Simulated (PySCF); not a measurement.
# Yb(CH3)3 at several levels of theory

Computed with PySCF 2.14.0 (density fitting, no spin-orbit coupling) at the geometry relaxed with r2SCAN:

```xyz
13
Yb(CH3)3 (singlet in the valence; each metal's 4f electrons, 13 of them, lie in its core potential, out of spins and levels)
Yb    0.0000    0.0000   -0.8139
C     2.1570   -0.0211    0.0438
H     2.9372    0.4801   -0.5653
H     2.1452    0.5190    1.0134
H     2.5331   -1.0401    0.2637
C    -1.0602    1.8785    0.0438
H    -1.8844    2.3037   -0.5653
H    -1.5220    1.5983    1.0134
H    -0.3658    2.7138    0.2637
C    -1.0968   -1.8574    0.0438
H    -1.0528   -2.7838   -0.5653
H    -0.6232   -2.1173    1.0134
H    -2.1673   -1.6737    0.2637
```

| level | basis | state | HOMO (eV) | gap (eV) | charge on Yb1 (e) | population of f-type functions on Yb1 (polarisation alone where 4f lies in the core) | dipole about the centre of mass (D) | largest force component (eV/Å) |
| --- | --- | --- | --- | --- | --- | --- | --- | --- |
| r2SCAN | Yb lcecp-1-SVP with ECP59, C def2-SVP, H def2-SVP | singlet | -5.27 | 3.32 | 1.04 | 0.02 | 4.15 | 0.03 |
| PBE0 | the same | singlet | -6.28 | 4.61 | 1.05 | 0.02 | 4.21 | 0.15 |
| BP86 | the same | singlet | -5.13 | 2.83 | 0.85 | 0.02 | 3.76 | 0.23 |
| CAM-B3LYP | the same | singlet | -7.62 | 6.56 | 1.00 | 0.02 | 4.35 | 0.17 |
| r2SCAN | Yb lcecp-1-TZVP with ECP59, C def2-TZVP, H def2-TZVP | singlet | -5.36 | 3.35 | 1.54 | 0.02 | 4.39 | 0.30 |

In the lcecp rows the 4f levels are missing from HOMO and gap, and the state counts the valence alone.

Charges are Mulliken's, which hang on the basis. The relaxation used the grid (50, 194), these runs (75, 302) or, all-electron (x2c bases, spin-free X2C Hamiltonian), (99, 590).

Q: What does M06-L with Yb lcecp-1-SVP with ECP59, C def2-SVP, H def2-SVP give here?

A: state singlet, HOMO (eV) -5.18, gap (eV) 3.89, charge on Yb1 (e) 1.20, population of f-type functions on Yb1 (polarisation alone where 4f lies in the core) 0.02, dipole about the centre of mass (D) 4.53, largest force component (eV/Å) 0.19. Time: 21 s on 2 threads of Arm Neoverse V1, on a shared host, from an already converged density.

In the first row's basis the gap widens with exact exchange: 2.8 to 3.9 eV for BP86, r2SCAN, M06-L (none); 4.6 eV for PBE0 (a fixed share); 6.6 eV for CAM-B3LYP (rising or full at long range).

No frequency check is given that shows the relaxed geometry to be a minimum. An lcecp potential fixes the number of 4f electrons, so in runs with it no electron can move into or out of that shell.
